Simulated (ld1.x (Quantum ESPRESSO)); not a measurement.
PBE PAW dataset for erbium, scalar-relativistic all-electron reference.

The input file (ld1.x (Quantum ESPRESSO) 7.5):

```
&input
   title='Er', zed=68., rel=1, dft='PBE', iswitch=3,
   config='[Xe] 4f12 5d0 6s1 6p1',
   nld=4, rlderiv=2.40, eminld=-14.0, emaxld=5.0, deld=0.04
 /
 &inputp
   pseudotype=3, lpaw=.true., tm=.true., lloc=-2, rcloc=1.90,
   nlcc=.false.,
   which_augfun='PSQ', rmatch_augfun=0.60,
   file_pseudopw='Er.UPF', file_wfcaegen='ae.wfc', file_wfcncgen='nc.wfc', file_beta='beta', file_chi='chi', file_wfcusgen='us.wfc'
 /
8
5S  1  0   2.00   0.00  1.60  1.65  0.0
6S  2  0   1.00   0.00  1.60  1.65  0.0
5P  2  1   6.00   0.00  1.95  2.20  0.0
6P  3  1   1.00   0.00  1.95  2.20  0.0
4D  3  2  10.00   0.00  0.80  0.95  0.0
5D  4  2   0.00   0.00  0.80  0.95  0.0
4F  4  3  12.00   0.00  0.90  1.25  0.0
4F  4  3   0.00   4.95  0.90  1.25  0.0
 &test
   configts(1)='4d10 4f12 5s2 5p6 5d0 6s1 6p1'
 /
```

Command:

```bash
ld1.x < Er.in > Er.out
```

Resulting log (shortened: banner, matrices, multipoles, cross overlaps and the repeated all-electron block are left out):

```
[... start of the log left out ...]
     s(6S/6S) =  1.000000  <r> =   3.9185  <r2> =   17.4991  r(max) =   3.2969
     s(6P/6P) =  1.000000  <r> =   5.5634  <r2> =   35.5606  r(max) =   4.6205

     ------------------------ End of All-electron run ------------------------

     --------------------- Generating PAW atomic setup --------------------

      Generating local potential from pseudized AE potential:
      Matching radius rcloc =   1.9000
      Enforcing V''(0)=0 (lloc=-2)

      Local pseudo, rcloc= 1.879 Estimated cut-off energy=     9.04 Ry

      Computing core charge for PAW:

       r > 0.33 : true rho core
       r < 0.33 : rho core = a sin(br)/r    a= 169.87  b=   7.67

      Integrated core pseudo-charge :  16.46
      Wfc-us  5S rcutus= 1.658  Estimated cut-off energy=    18.94 Ry
      Wfc-us  6S rcutus= 1.658  Estimated cut-off energy=    33.93 Ry
      Wfc-us  5P rcutus= 2.183  Estimated cut-off energy=    17.62 Ry
      Wfc-us  6P rcutus= 2.183  Estimated cut-off energy=    31.56 Ry
      Wfc-us  4D rcutus= 0.956  Estimated cut-off energy=   133.51 Ry
      Wfc-us  5D rcutus= 0.956  Estimated cut-off energy=   234.15 Ry
      Wfc-us  4F rcutus= 1.259  Estimated cut-off energy=   100.10 Ry
      Wfc-us  4F rcutus= 1.259  Estimated cut-off energy=    87.78 Ry

     Required augmentation: PSQ   radius:    0.600000

 %%%%%%%%%%%%%%%%%%%%%%%%%%%%%%%%%%%%%%%%%%%%%%%%%%%%%%%%%%%%%%%%%%%%%%%%%%%%%%
     Error in routine find_q (1):
     too many iterations
 %%%%%%%%%%%%%%%%%%%%%%%%%%%%%%%%%%%%%%%%%%%%%%%%%%%%%%%%%%%%%%%%%%%%%%%%%%%%%%

     stopping ...
```

The run stopped because no Bessel wave vectors were found for the pseudised augmentation function at its matching radius.

The run took about 0.22 s on one core of a shared server CPU.
